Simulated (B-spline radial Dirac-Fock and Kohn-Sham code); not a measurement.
# Muonic X-ray lines of ¹¹⁵In

Nucleus: ¹¹⁵In, uniformly charged sphere, rms radius 4.6156 fm (measured, Angeli and Marinova 2013).

Method: the Dirac equation of a negative muon with reduced mass in the field of a spherical finite nucleus, with the Uehling potential to all orders; nuclear polarisation, deformation, hyperfine structure, self-energy, higher-order vacuum polarisation, relativistic recoil and electron screening are left out. Computed with a radial finite-basis atomic code.

| transition | energy (keV) | point nucleus, no QED (keV) |
| --- | --- | --- |
| 2p3/2 → 1s1/2 | 3354 | 5278 |
| 2p1/2 → 1s1/2 | 3312 | 5219 |
| 3p3/2 → 1s1/2 | 4297 | 6221 |
| 3d5/2 → 2p3/2 | 944.5 | 948.2 |
| 3d3/2 → 2p1/2 | 981.7 | 1001 |
| 4f7/2 → 3d5/2 | 331.5 | 329.9 |
| 4f5/2 → 3d3/2 | 335.8 | 334.2 |
| 5g9/2 → 4f7/2 | 152.8 | 152.3 |
| 6h11/2 → 5g9/2 | 82.84 | 82.65 |

The 2p fine-structure splitting is 42.64 keV, and 2s lies 264.0 keV above 2p1/2.
